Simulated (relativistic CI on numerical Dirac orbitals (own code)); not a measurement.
**Bk⁵²⁺: sensitivity of the levels to the model**

Base calculation: Dirac-Coulomb-Breit CI, orbitals from a KLI potential per configuration, model QED (radiative potential, 1s self-energy scaled to tabulated hydrogen-like ionisation energies), unscaled Slater integrals.

Configuration list (outside the closed core [Ar] 3d10): 4s²4p⁶4d⁹, 4s²4p⁶4d⁸4f, 4s²4p⁵4d¹⁰, 4s²4p⁵4d⁹4f, 4s4p⁶4d¹⁰, 4s4p⁶4d⁹4f, 4s²4p⁶4d⁸5s, 4s²4p⁶4d⁷4f5s, 4s²4p⁶4d⁸5p, 4s²4p⁵4d⁹5s, 4s²4p⁶4d⁸5f, 4s²4p⁶4d⁷5s5p, 4p⁶4d¹⁰4f, 4s²4p⁵4d⁹5d, 4s4p⁶4d⁹5s, 4s²4p⁶4d⁸6p, 4p⁶4d¹⁰5p, 4p⁶4d⁹4f², 4p⁶4d⁸4f³, 4p⁵4d¹⁰4f², 4p⁵4d⁹4f³, 4p⁶4d⁸4f²5s, 4p⁶4d¹⁰5s, 4p⁵4d¹⁰4f5s, 4p⁶4d⁹5s², 4p⁶4d⁸4f5s², 4p⁵4d¹⁰5s², 4p⁵4d⁹4f5s². Double excitations out of closed p, d and f shells are left out; levels of such configurations are missing from the list, as are those of other unlisted configurations, and high levels can miss mixing partners. These lack a partner that the ground configuration has and come out too high: 4s²4p⁶4d⁸5p, 4s²4p⁵4d⁹5s, 4s²4p⁶4d⁸5f, 4s²4p⁵4d⁹5d, 4s²4p⁶4d⁸6p.

Variants: (1) P86 correlation estimate; (2) configuration mixing switched off; (3) Breit term removed. Shifts of the energy above 4s²4p⁶4d⁹ ²D5/2, in eV, for the lowest level and the first level of each name with at least 55 % of one term (blank where a level changes its place among those of its configuration and J or its character, or is not in the variant):

| Level | Base | Δ(1) | Δ(2) | Δ(3) |
| --- | --- | --- | --- | --- |
| 4s²4p⁶4d⁹ ²D5/2 | 0.000 | 0.000 | 0.000 | 0.000 |
| 4s²4p⁶4d⁹ ²D3/2 | 72.439 | 0.000 | -0.281 | +1.170 |
| 4s²4p⁶4d⁸4f ⁴I°15/2 | 326.995 | +0.192 | -1.953 | +2.223 |
| 4s²4p⁶4d⁸4f ⁴H°13/2 | 330.352 | +0.192 | -1.885 | +2.064 |
| 4s²4p⁶4d⁸4f ⁴F°3/2 | 372.087 | +0.192 |  | +1.946 |
| 4s²4p⁶4d⁸4f ⁴I°11/2 | 379.282 | +0.192 | -1.945 | +2.509 |
| 4s²4p⁶4d⁸4f ²K°13/2 | 382.714 | +0.192 | -1.952 | +2.794 |
| 4s²4p⁶4d⁸4f ²I°11/2 | 395.388 | +0.192 | -1.934 | +2.491 |
| 4s²4p⁶4d⁸4f ⁴I°13/2 | 399.536 | +0.192 | -1.938 | +3.266 |
| 4s²4p⁶4d⁸4f ²K°15/2 | 403.374 | +0.192 | -1.954 | +3.590 |

At this charge energies of transitions that change n are usually good to better than 1 %, and those within a shell (Δn = 0) to a few per cent.

Ionisation energy from the two ground configurations alone: base 3154.15 eV; P86 correlation estimate 3156.5 eV; Breit term removed 3156.36 eV. The NIST ASD value (theoretical) is 3154 eV.

LS names give the leading component of a level, which can be under half, so a name can repeat, a term be missing and a line seem to break the LS rules.

Run times: 4 timed runs behind this took 8 to 9.3 s of wall time each, on one thread of Arm Neoverse V1. The hosts were shared, so the times are rough.
